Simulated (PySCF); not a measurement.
**Partial charges of `C=CN1CCC(CC)=N1`**

Compound: C₇H₁₂N₂.
Z-matrix (Å and degrees, GFN2-xTB geometry), rows numbered from 1:
```
C 
C   1  1.3315
N   2  1.3623  1  125.59
C   3  1.4639  2  125.53  1    -0.03
C   4  1.5329  3  102.75  2  -179.20
C   5  1.5192  4  101.27  3    -1.03
C   6  1.4865  5  123.79  4  -177.83
C   7  1.5316  6  111.22  5    77.59
N   6  1.2757  5  112.76  4     0.89
H   1  1.0732  2  120.43  3   179.98
H   1  1.0750  2  122.74  3     0.03
H   2  1.0805  1  121.93  3   179.94
H   4  1.0944  3  109.70  2    60.56
H   4  1.0938  3  109.77  2   -58.78
H   5  1.0916  4  112.69  3   117.22
H   5  1.0906  4  112.74  3  -120.09
H   7  1.0932  6  109.44  5   -43.35
H   7  1.0906  6  108.58  5  -162.11
H   8  1.0872  7  109.98  6    58.80
H   8  1.0872  7  110.25  6   178.59
H   8  1.0878  7  110.81  6   -61.34
```

Density: PBE0/pcSseg-1 (PySCF); schemes: Mulliken, IAO, Hirshfeld and ESP-fitted. Isolated species at its GFN2-xTB geometry (one conformer only).

Task: What partial charge does each atom carry?

Result: In e:

```csv
atom,environment,Mulliken,IAO,Hirshfeld,ESP-fitted
C1,terminal =CH2 carbon,-0.288,-0.442,-0.173,-0.666
C2,vinylic carbon bearing nitrogen,+0.140,-0.038,-0.010,-0.201
N3,nitrogen bonded to 2 C and N,-0.521,-0.045,+0.003,+0.447
C4,sp3 carbon bound to nitrogen,+0.083,-0.179,-0.016,-0.105
C5,ring CH2 carbon,-0.259,-0.301,-0.073,-0.271
C6,C=N carbon,-0.009,+0.102,+0.054,+0.339
C7,chain CH2 carbon,-0.159,-0.266,-0.068,+0.050
C8,methyl carbon,-0.282,-0.414,-0.115,-0.155
N9,C=N nitrogen,-0.189,-0.191,-0.115,-0.628
H10,vinylic hydrogen,+0.116,+0.155,+0.037,+0.243
H11,vinylic hydrogen,+0.108,+0.138,+0.029,+0.200
H12,vinylic hydrogen,+0.099,+0.168,+0.053,+0.210
H13,methylene hydrogen,+0.132,+0.145,+0.044,+0.084
H14,methylene hydrogen,+0.133,+0.146,+0.045,+0.089
H15,methylene hydrogen,+0.146,+0.151,+0.048,+0.096
H16,methylene hydrogen,+0.146,+0.150,+0.047,+0.114
H17,methylene hydrogen,+0.119,+0.139,+0.042,-0.007
H18,methylene hydrogen,+0.134,+0.157,+0.046,+0.031
H19,methyl hydrogen,+0.123,+0.147,+0.041,+0.059
H20,methyl hydrogen,+0.118,+0.143,+0.043,+0.044
H21,methyl hydrogen,+0.109,+0.134,+0.037,+0.026
```

Mean size of the charges over all atoms: ESP-fitted 0.193 e, IAO 0.179 e, Mulliken 0.163 e, Hirshfeld 0.054 e. Each set sums to the total charge, 0, to within 0.001 e. The ESP scheme is a least-squares fit of atom-centred charges to the potential on four shells outside the van der Waals surface, with the total charge fixed.

Lowest charge. The schemes don't all agree: Mulliken N3 (-0.521); IAO C1 (-0.442); Hirshfeld C1 (-0.173); ESP-fitted C1 (-0.666).

Highest charge. The schemes don't all agree: Mulliken H15 and H16 (+0.146); IAO H12 (+0.168); Hirshfeld C6 (+0.054); ESP-fitted N3 (+0.447).

Task: How closely do the schemes follow one another over all atoms?

Result: Correlation coefficient and root-mean-square difference: IAO with Hirshfeld 0.96, 0.142 e; Hirshfeld with ESP-fitted 0.80, 0.217 e; Mulliken with IAO 0.76, 0.139 e; Mulliken with Hirshfeld 0.72, 0.151 e; IAO with ESP-fitted 0.67, 0.199 e; Mulliken with ESP-fitted 0.27, 0.284 e.

Task: Sum the charges by element.

Result: 
```json
{"element": "C", "atoms": "7", "Mulliken": "-0.774", "IAO": "-1.538", "Hirshfeld": "-0.401", "ESP-fitted": "-1.008"}
{"element": "N", "atoms": "2", "Mulliken": "-0.710", "IAO": "-0.236", "Hirshfeld": "-0.112", "ESP-fitted": "-0.181"}
{"element": "H", "atoms": "12", "Mulliken": "+1.484", "IAO": "+1.773", "Hirshfeld": "+0.513", "ESP-fitted": "+1.189"}
```

Task: How many electrons does the IAO scheme count on C1?

Result: Z − q = 6 − (-0.442) = 6.442.

Cost: the PBE0/pcSseg-1 NMR shielding run behind this (21 atoms in its input) needed 37 s of wall time on one thread (processor not recorded).
